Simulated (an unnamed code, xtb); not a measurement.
One start, two levels: CH6F2Si2 (intended: SMILES F[SiH2][C@H](F)[SiH3]), bond F1-Si2 stretched by 1.4 A.

```xyz
11

F      0.0315    -0.1104    -3.4657
Si    -0.7844     1.0992    -0.7458
C      0.4155     0.5481     0.5755
F      1.6935     0.9443     0.2314
Si     0.3633    -1.3115     0.7404
H     -2.1411     0.6527    -0.3958
H     -0.7635     2.5664    -0.8393
H      0.1338     1.0105     1.5436
H      1.3055    -1.7344     1.7868
H     -0.9966    -1.7343     1.1073
H      0.7426    -1.9307    -0.5383
```
Charge 0, spin multiplicity 1.

With GFN2-xTB as run in xtb 6.7.1 the first stationary point (minimum) lies 96.8 kcal/mol below the start; the intended bonds are there; point group C1.

Q: What does PBE0/def2-TZVP, restricted as run in the unnamed code give from the same start?

A: The same connectivity: the first stationary point (minimum) lies 129.7 kcal/mol below the start; the intended bonds are there; point group C1.
Distances (Å): F1–Si2 1.600, Si2–C3 1.880, Si2–H6 1.484, Si2–H7 1.481, C3–F4 1.406, C3–Si5 1.900, C3–H8 1.101, Si5–H9 1.485, Si5–H10 1.487, Si5–H11 1.482; angles (°): F1–Si2–C3 110.2, F1–Si2–H6 108.0, F1–Si2–H7 107.9, C3–Si2–H6 108.3, C3–Si2–H7 110.5, H6–Si2–H7 112.0, Si2–C3–F4 110.1, Si2–C3–Si5 115.8, Si2–C3–H8 106.6, F4–C3–Si5 108.8, F4–C3–H8 107.5, Si5–C3–H8 107.6, C3–Si5–H9 109.4, C3–Si5–H10 107.5 (the first ones only).  Bonds are judged by distance (1.2 times the sum of covalent radii, 1.32 for bridging hydrogen, 1.5 where pieces are held stiffly; atoms across a flat four-ring of two O, N, S or halogen bridges, and doubly bridged s-block atoms, are not joined).
